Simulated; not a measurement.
## Molecular dynamics of C2H7BO2Si

input.yaml

```yaml
crystal:
  periodic: [false, false, false]
  atoms:
    - { symbol: O, position_ang: [1.432063, -0.545656, -1.507856] }
    - { symbol: C, position_ang: [0.740655, -1.166528, -0.311623] }
    - { symbol: B, position_ang: [1.499509, 0.11192, -0.075573] }
    - { symbol: C, position_ang: [-0.095136, 0.081759, -0.080489] }
    - { symbol: O, position_ang: [-0.644832, 0.470272, -1.437173] }
    - { symbol: Si, position_ang: [-1.257466, 0.257715, 1.367159] }
    - { symbol: H, position_ang: [0.521712, -0.026477, -1.8866] }
    - { symbol: H, position_ang: [0.599676, -2.247846, -0.254432] }
    - { symbol: H, position_ang: [2.421474, 0.61939, 0.408535] }
    - { symbol: H, position_ang: [-0.5349, 1.481991, -1.453083] }
    - { symbol: H, position_ang: [-2.434546, -0.561698, 1.196521] }
    - { symbol: H, position_ang: [-1.668565, 1.636761, 1.486592] }
    - { symbol: H, position_ang: [-0.559344, -0.146402, 2.563022] }
magnetization:
  spin_polarized: true
basis:
  gaussian: { orbitals: STO-3G }
hamiltonian:
  xc: pbe0
  dispersion: d4
md:
  timestep: 0.5
  n_steps: 124
  ensemble: nvt_nose_hoover
  temperature: 1000.0
  initial_velocities: maxwell_boltzmann
  seed: 347446
  nose_hoover: { tau: 20.0, chain_length: 3 }
```

Run as:

```bash
$ dft run input.yaml --threads 1 --pin off --max-ram 2048MiB --backend cpu --events-out ev --progress --plain --runs-dir out
```

It starts from a relaxed structure.

Output, in part (step lines, the closing report, with atoms numbered from 0):

```
md step     0: t =     0.00 fs  T =  1000.0 K  F+E_penalty+E_count = -14642.33740952 eV  E_kin = 1.421860 eV  conserved = -14640.91554953 eV  (25 SCF iters)
[... lines left out ...]
Total energy: -14640.66038478 eV, -538.0343453447 hartree
Atom 0 at     1.339140    -0.444304    -1.578942 Å, force     2.791553    -3.271593     1.108918 eV/Å
Atom 1 at     0.718635    -1.191006    -0.155884 Å, force     2.578840    -1.174976    -3.062558 eV/Å
Atom 2 at     1.621509     0.092173    -0.171691 Å, force    -1.284566     0.198377     0.940634 eV/Å
Atom 3 at     0.023623     0.071932    -0.041212 Å, force    -2.250278     1.643209     2.805720 eV/Å
Atom 4 at    -0.608113     0.366371    -1.322996 Å, force    -4.099120     2.058550    -0.964178 eV/Å
Atom 5 at    -1.285801     0.279574     1.297613 Å, force     1.190308    -0.514964    -0.127638 eV/Å
Atom 6 at     0.425445     0.094892    -1.898087 Å, force     0.452768    -0.199126     0.419403 eV/Å
Atom 7 at     0.445421    -2.329433    -0.065490 Å, force     0.791868     2.515803    -0.625826 eV/Å
Atom 8 at     2.438139     0.800218     0.342777 Å, force    -0.274640    -1.048597    -0.759595 eV/Å
Atom 9 at    -1.020131     1.308228    -1.224687 Å, force     0.799423    -0.761680    -0.455529 eV/Å
Atom 10 at    -2.584023     0.108524     0.708282 Å, force    -0.223203    -0.050315     0.028008 eV/Å
Atom 11 at    -1.164933     1.556452     1.893741 Å, force    -0.169341     0.756184     0.372340 eV/Å
Atom 12 at    -0.973911    -0.731190     2.264825 Å, force    -0.303613    -0.150873     0.320301 eV/Å
Dipole moment:    -0.590482     0.214909    -0.143949 e Å
```

The steps, from the saved trajectory:

```csv
time (fs),T (K),potential energy less start (eV),conserved less start (meV/atom)
0.0,1000,0.000,0.00
2.0,698,0.437,0.52
4.0,511,0.708,0.48
6.0,447,0.807,0.28
8.0,326,0.997,0.54
10.0,454,0.837,0.37
12.0,534,0.761,0.45
14.0,632,0.676,0.37
16.0,581,0.813,0.52
18.0,688,0.725,0.41
20.0,734,0.741,0.40
22.0,576,1.035,0.73
24.0,737,0.863,0.40
26.0,668,1.027,0.63
28.0,663,1.080,0.51
30.0,702,1.073,0.58
32.0,635,1.210,0.62
34.0,586,1.314,0.54
36.0,519,1.446,0.87
38.0,746,1.157,0.32
40.0,610,1.399,0.79
42.0,680,1.340,0.86
44.0,974,0.972,0.17
46.0,721,1.398,1.16
48.0,1060,0.963,0.41
50.0,1067,1.024,0.81
52.0,1088,1.051,0.71
54.0,969,1.271,0.62
56.0,806,1.546,0.81
58.0,677,1.768,0.62
60.0,359,2.256,1.26
62.0,789,1.677,0.55
```

The run went to its last step. The conserved energy stayed within 1.3 meV per atom of its start (net change 0.55 meV per atom), so the integration is sound. The mean temperature of the second half is 24 % below the set value. A run of 0.062 ps of so small a system gives no equilibrium averages. Limits of this set-up: minimal basis.

The same pairs are bonded in the first frame and the last. Pairs count as bonded within 1.25 times the sum of covalent radii (0.12 Å more for H–H).

Last frame:

```xyz
13
Properties=species:S:1:pos:R:3
O 1.339 -0.444 -1.579
C 0.719 -1.191 -0.156
B 1.621 0.092 -0.172
C 0.024 0.072 -0.041
O -0.608 0.366 -1.323
Si -1.286 0.280 1.298
H 0.425 0.095 -1.898
H 0.445 -2.329 -0.066
H 2.438 0.800 0.343
H -1.020 1.308 -1.225
H -2.584 0.108 0.708
H -1.165 1.556 1.894
H -0.974 -0.731 2.265
```

Time of the run: 9.6 min on 1 thread of Arm Neoverse V2, on a shared host, peak memory 0.16 GiB.
